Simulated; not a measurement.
Born–Oppenheimer molecular dynamics of ClH₅OSi₂ (9 atoms, charge 0, multiplicity 1). It starts from a relaxed structure.

These are results of RKS PBE-D4/6-31G* in the program, not measurements.

* ensemble: NVE (velocity Verlet)
* time step: 1 fs
* steps asked: 150
* starting velocities drawn for: 100 K
* seed: 688560

Frames 2 fs apart, positions in Å.

Velocities at 40 fs (Å/ps):

```
Si -1.22 -0.96 0.72
Cl 1.26 0.93 -0.70
H -0.63 5.50 9.22
H -5.74 6.63 10.57
O -0.06 -0.51 2.07
Si 0.17 0.04 -1.29
H -7.93 1.23 3.38
H 5.58 -11.11 -12.62
H -5.17 -1.15 -2.76
```

```xyz
9
Properties=species:S:1:pos:R:3 time_fs=40 energy_less_start_eV=0.037 T=60
Si 0.010 0.019 0.070
Cl 0.286 0.643 2.026
H 1.293 0.229 -0.626
H -1.113 0.891 -0.469
O -0.383 -1.587 0.030
Si -1.706 -2.544 0.379
H -1.834 -2.770 1.882
H -2.989 -1.967 -0.122
H -1.554 -3.871 -0.310
9
Properties=species:S:1:pos:R:3 time_fs=42 energy_less_start_eV=0.051 T=45
Si 0.007 0.018 0.072
Cl 0.289 0.644 2.025
H 1.296 0.239 -0.612
H -1.119 0.898 -0.447
O -0.383 -1.588 0.034
Si -1.706 -2.545 0.377
H -1.848 -2.765 1.880
H -2.980 -1.984 -0.148
H -1.561 -3.871 -0.315
9
Properties=species:S:1:pos:R:3 time_fs=44 energy_less_start_eV=0.046 T=50
Si 0.004 0.017 0.074
Cl 0.291 0.646 2.024
H 1.305 0.247 -0.606
H -1.113 0.893 -0.425
O -0.383 -1.588 0.037
Si -1.706 -2.546 0.376
H -1.858 -2.757 1.862
H -2.975 -1.989 -0.175
H -1.560 -3.868 -0.315
9
Properties=species:S:1:pos:R:3 time_fs=46 energy_less_start_eV=0.047 T=49
Si 0.000 0.016 0.075
Cl 0.294 0.648 2.023
H 1.314 0.250 -0.607
H -1.104 0.880 -0.409
O -0.382 -1.589 0.040
Si -1.707 -2.548 0.374
H -1.865 -2.747 1.837
H -2.974 -1.982 -0.203
H -1.551 -3.863 -0.313
9
Properties=species:S:1:pos:R:3 time_fs=48 energy_less_start_eV=0.054 T=42
Si -0.003 0.015 0.077
Cl 0.297 0.650 2.023
H 1.315 0.248 -0.612
H -1.100 0.867 -0.402
O -0.381 -1.588 0.043
Si -1.709 -2.550 0.372
H -1.872 -2.736 1.820
H -2.972 -1.967 -0.226
H -1.532 -3.862 -0.309
9
Properties=species:S:1:pos:R:3 time_fs=50 energy_less_start_eV=0.040 T=57
Si -0.005 0.015 0.080
Cl 0.299 0.652 2.023
H 1.304 0.241 -0.618
H -1.110 0.861 -0.409
O -0.380 -1.588 0.045
Si -1.711 -2.553 0.370
H -1.881 -2.727 1.822
H -2.962 -1.949 -0.243
H -1.506 -3.866 -0.305
9
Properties=species:S:1:pos:R:3 time_fs=52 energy_less_start_eV=0.019 T=79
Si -0.007 0.014 0.082
Cl 0.302 0.654 2.023
H 1.285 0.230 -0.626
H -1.129 0.859 -0.426
O -0.379 -1.588 0.046
Si -1.713 -2.555 0.366
H -1.891 -2.720 1.840
H -2.945 -1.932 -0.252
H -1.476 -3.874 -0.299
9
Properties=species:S:1:pos:R:3 time_fs=54 energy_less_start_eV=0.022 T=76
Si -0.008 0.014 0.085
Cl 0.305 0.656 2.024
H 1.264 0.217 -0.639
H -1.150 0.856 -0.449
O -0.377 -1.589 0.048
Si -1.716 -2.557 0.362
H -1.903 -2.715 1.860
H -2.923 -1.916 -0.255
H -1.445 -3.882 -0.291
9
Properties=species:S:1:pos:R:3 time_fs=56 energy_less_start_eV=0.036 T=61
Si -0.010 0.015 0.087
Cl 0.308 0.659 2.025
H 1.249 0.205 -0.658
H -1.161 0.845 -0.469
O -0.376 -1.590 0.050
Si -1.719 -2.559 0.359
H -1.915 -2.709 1.867
H -2.905 -1.903 -0.256
H -1.416 -3.888 -0.278
9
Properties=species:S:1:pos:R:3 time_fs=58 energy_less_start_eV=0.037 T=60
Si -0.013 0.015 0.089
Cl 0.310 0.661 2.026
H 1.242 0.196 -0.682
H -1.160 0.827 -0.484
O -0.375 -1.591 0.051
Si -1.721 -2.562 0.355
H -1.928 -2.704 1.856
H -2.896 -1.891 -0.259
H -1.393 -3.890 -0.262
9
Properties=species:S:1:pos:R:3 time_fs=60 energy_less_start_eV=0.037 T=60
Si -0.016 0.016 0.091
Cl 0.313 0.663 2.027
H 1.240 0.189 -0.706
H -1.149 0.803 -0.493
O -0.374 -1.593 0.053
Si -1.722 -2.564 0.353
H -1.940 -2.700 1.830
H -2.898 -1.881 -0.265
H -1.378 -3.889 -0.244
9
Properties=species:S:1:pos:R:3 time_fs=62 energy_less_start_eV=0.052 T=43
Si -0.019 0.017 0.091
Cl 0.316 0.666 2.029
H 1.236 0.186 -0.724
H -1.137 0.783 -0.497
O -0.374 -1.596 0.056
Si -1.722 -2.566 0.350
H -1.955 -2.698 1.804
H -2.909 -1.879 -0.274
H -1.371 -3.890 -0.228
```

Of the whole run (150 fs, mean temperature of the second half 47 K): The conserved energy stayed within 0.12 meV per atom of its start (net change 0.036 meV per atom), so the integration is sound. Over the second half the temperature averaged 0.47 of the 100 K drawn at the start: a run that starts near a minimum puts about half its kinetic energy into the potential. A run of 0.15 ps of so small a system gives no equilibrium averages.

Run time: 7.1 min on 1 thread of Arm Neoverse V2, with other jobs on the host, peak memory 0.12 GiB.
